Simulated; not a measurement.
Consider the ligand exchange at a B–O bond: `COB(N)S` + HCl → `NB(S)Cl` + CH₃OH.

Calculated with an electronic-structure code (gas phase, PBE0-D4/def2-TZVP geometries, no zero-point term in ΔE). CBS: MP2 limit from def2 TZ/QZ plus the TZ coupled-cluster correction, frozen cores. This one scheme is used for every species. Functionals use def2-TZVPP. One conformer a species, not always the lowest.

```csv
level,ΔE (kJ/mol),difference from CCSD(T)/CBS
BLYP-D4,28.8,1.0
r2SCAN0,26.8,-1.0
RPA@PBE/def2-TZVPP,29.6,1.8
MP2/def2-SVP,31.2,3.4
MP2/def2-TZVPP,26.1,-1.7
CCSD/def2-TZVPP,30.9,3.1
HF/def2-QZVPP,31.5,3.7
MP2/def2-QZVPP,24.9,-2.9
SCS-MP2/def2-QZVPP,26.1,-1.7
HF/CBS(def2),31.6,3.8
CCSD(T)/CBS,27.8,0
```

Largest T1 diagnostic among the species: 0.012.

From BLYP to BHLYP (50 % exact exchange), in def2-TZVPP and without D4, ΔE moves by +5.7 kJ/mol. Leaving LDA and LC-ωPBE aside and taking each functional with its dispersion term where it has one, the values, not all of them listed here, spread over 12.5 kJ/mol, from revPBE-D4 to CAM-B3LYP-D4. LDA lies +13.5 kJ/mol from PBE without D4. At CCSD(T), def2-SVP lies +5.6 kJ/mol from the extrapolated value and def2-TZVPP +2.5 kJ/mol.

CCSD(T)/CBS has its own doubt, a few kJ/mol and more with outer-core shells, so smaller differences from it don't rank the levels.

Wall-clock times of runs on species here (2 to 11 atoms): CCSD(T)/def2-SVP single point (4 runs), 0.1 to 4.8 s each; PBE0-D4/def2-TZVP vibrational analysis (4 runs), 1.5 s to 2.3 min each. They ran on 2 to 4 threads of Arm Neoverse V1 (where recorded). Some hosts were shared, so the times are rough. The program was a development build.
